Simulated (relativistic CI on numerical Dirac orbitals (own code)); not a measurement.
## Cn⁹⁸⁺: sensitivity of the levels to the model

Base calculation: Dirac-Coulomb-Breit CI, KLI orbitals optimised for each configuration, model QED (radiative potential, 1s self-energy scaled to tabulated hydrogen-like ionisation energies up to Z = 110 and extrapolated), unscaled Slater integrals.

Configuration list (outside the closed core [Ne]): 3s²3p², 3s²3p3d, 3s3p³, 3s²3d², 3p⁴, 3s3p²3d, 3p²3d², 3s3p3d², 3p³3d, 3s²3d4s, 3s²3p4s, 3s²3d4p, 3s²3p4p, 3s3p3d4s, 3s²3p4d, 3p³4s, 3s²3p4f, 3s3p3d4p, 3s3p²4s, 3p³4p, 3p²3d4s, 3s3p²4p, 3s²4s², 3p²3d4p, 3s3p²4d, 3s²3p5s, 3s²4s4p, 3s3p²4f, 3s²3p5p, 3s²3p5d, 3s²4p², 3s²3p5f, 3s²3p5g, 3s3p4s², 3s3p4s4p, 3s²3p6s. Levels of other configurations are missing.

Variants: (1) one mean potential for all configurations. Shifts of the energy above 3s²3p² ³P0, in eV, for the lowest level and the first level of each name with at least 55 % of one term (blank where a level changes its place among those of its configuration and J or its character, or is not in the variant):

| Level | Base | Δ(1) |
| --- | --- | --- |
| 3s²3p² ³P0 | 0.00 | 0.00 |
| 3s²3p² ³P1 | 2985.62 | -0.01 |
| 3s²3p² ¹D2 | 2998.34 | -0.01 |
| 3s²3p3d ³F°2 | 3355.66 | -1.11 |
| 3s²3p² ³P2 | 6002.87 | -0.01 |
| 3s²3p² ¹S0 | 6037.71 | -0.02 |
| 3s3p³ ³D°3 | 6314.59 | +0.12 |
| 3s3p³ ³P°0 | 6326.24 | -0.13 |
| 3s²3p3d ³P°0 | 6434.45 | -0.81 |
| 3s3p²3d ⁵D0 | 6640.63 | -0.87 |
| 3s²3p3d ³F°4 | 6914.24 | -1.11 |
| 3s²3p3d ³D°3 | 6964.00 | -1.11 |
| 3s²3p3d ¹P°1 | 6984.81 | -1.11 |
| 3s3p²3d ³G5 | 7222.57 | -0.89 |

At this charge energies of transitions that change n are usually good to better than 1 %, and those within a shell (Δn = 0) to a few per cent.

Ionisation energy from the two ground configurations alone: base 19333.7 eV.

LS names give the leading component of a level, which can be under half, so a name can repeat, a term be missing and a line seem to break the LS rules.

Of two timed runs behind this, the shorter took 2.3 s of wall time and the longer 2.8 s, on one thread (processor not recorded).
